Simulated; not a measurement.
Reactions of GeH3IO, SMILES `[OH][GeH2][I]`.

Isolated molecules relaxed with PBE0-D4/def2-TZVP; ΔE leaves out vibrations. CCSD(T)/CBS adds triple-zeta CCSD(T) − MP2 to the extrapolated MP2 energy (def2 sets, frozen cores). This one scheme is used for every species. DFT in def2-TZVPP. def2 core potentials past Kr. For Ge, I outer-core shells are correlated without core-valence functions, which leaves a few kJ/mol of doubt a bond. Scalar relativity is left out up to krypton. One conformer a species, not always the lowest.

| reaction | ωB97M-V (kJ/mol) | B2PLYP (kJ/mol) | MP2/CBS(def2) (kJ/mol) | CCSD(T)/CBS(def2) (kJ/mol) |
| --- | --- | --- | --- | --- |
| `[OH][GeH2][I]` + CH₃OH → `C[O][GeH2][I]` + H₂O | 7 | 8 | 1 | 2 |
| `[OH][GeH2][I]` + `NC[SiH3]` → `[GeH3][I]` + `NC[SiH2]O` | -70 | -65 | -68 | -68 |
| `[OH][GeH2][I]` + CH₃OH → `C[O][GeH2][OH]` + HI | 52 | 51 | 59 | 53 |
| `[OH][GeH2][I]` + `C[Si](F)(F)F` → `[CH3][GeH2][I]` + `O[Si](F)(F)F` | -59 | -59 | -68 | -66 |
| `[OH][GeH2][I]` + `CO[SiH](Cl)O[SiH3]` → `[OH][GeH2][O][SiH3]` + `CO[SiH](Cl)I` | 85 | 86 | 79 | 82 |
| `[OH][GeH2][I]` + H–F → `[F][GeH2][I]` + H₂O | -29 | -28 | -21 | -24 |
| `[OH][GeH2][I]` + `N[SiH](O)Cl` → `[OH][GeH2][NH][SiH](O)Cl` + HI | 54 | 58 | 60 | 53 |
| `[OH][GeH2][I]` + NH₃ → `[NH2][GeH2][OH]` + HI | 82 | 81 | 88 | 82 |
| `[OH][GeH2][I]` → `[GeH2]` + `OI` | 420 | 422 | 460 | 428 |
| `[OH][GeH2][I]` + HI → `[I][GeH2][I]` + H₂O | -50 | -48 | -67 | -58 |

Largest T1 diagnostic: 0.012, for `[OH][GeH2][O][SiH3]`.

Wall times of runs on species here (2 to 13 atoms): PBE0-D4/def2-TZVPP single point (24 runs), 0.15 to 13 s each on 2 to 4 threads, plus one NVIDIA H100 GPU for 2 of the runs; PBE0-D4/def2-TZVP vibrational analysis (21 runs), 0.8 s to 6.6 min each on 2 to 4 threads. They ran on various AMD EPYC, Arm Neoverse and Intel Xeon processors (where recorded). Some hosts and some GPUs were shared with other jobs. The program was a development build.
